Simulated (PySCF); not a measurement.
Optical rotation: SMILES C(=O)[C@@H]1CCC[Si@@H]1F, C5H9FOSi

Geometry (Å), atoms numbered from 1 in this order:
```xyz
17

O     1.361   -1.545   -1.567
C     1.762   -0.627   -0.904
C     1.112   -0.084    0.316
C     0.005   -0.999    0.855
C    -1.274   -0.734    0.064
C    -1.528    0.781    0.038
Si    0.196    1.548   -0.131
F     0.529    2.012   -1.643
H     2.685   -0.081   -1.186
H     1.889    0.095    1.061
H    -0.161   -0.780    1.912
H     0.302   -2.045    0.759
H    -1.132   -1.099   -0.954
H    -2.119   -1.268    0.500
H    -2.002    1.090    0.970
H    -2.210    1.048   -0.768
H     0.577    2.699    0.668
```

Computed with TDDFT CAM-B3LYP/def2-SVPD circular dichroism and optical rotation, one conformer, gas phase in PySCF. Geometry: GFN2-xTB.

The molecule is flexible and this is one conformer; a measurement averages over conformers.

Stereocentres: C3 S, Si7 S.

(1) Give the optical rotatory dispersion at 633, 589.3, 546, 436, 405, 365, 355 nm.

(2) And for the mirror image at 589.3 nm?

(3) What is the molar rotation [Φ] = [α]·M/100 of the geometry above at 589.3 nm?

Results:

(1) [α] in deg dm⁻¹ (g/mL)⁻¹:
| λ (nm) | origin-invariant length gauge | modified velocity gauge | length gauge (centre of mass) | isotropic polarisability (au) |
| --- | --- | --- | --- | --- |
| 633 | -156.4 | -167.1 | -156.3 | 83.0 |
| 589.3 | -191.6 | -204.0 | -191.5 | 83.2 |
| 546 | -240.9 | -255.4 | -240.8 | 83.6 |
| 436 | -529.0 | -552.3 | -529.0 | 85.1 |
| 405 | -724.8 | -751.7 | -724.6 | 85.7 |
| 365 | -1230.5 | -1262.5 | -1230.2 | 86.9 |
| 355 | -1453.2 | -1486.4 | -1452.9 | 87.3 |

(2) +191.6 deg dm⁻¹ (g/mL)⁻¹ (origin-invariant length gauge): the same size and the opposite sign.

(3) With M = 132.21 g/mol, -253.3 deg cm² dmol⁻¹ (origin-invariant length gauge).

The first excitation lies at 4.43 eV (280 nm) with R = -16.9 × 10⁻⁴⁰ esu² cm² (velocity form).

The PySCF run behind this (17 atoms in its input) took 2.5 min of wall time on one thread of Arm Neoverse V1, with a peak memory of 1.1 GiB. The host was shared with other jobs, which can slow a run.
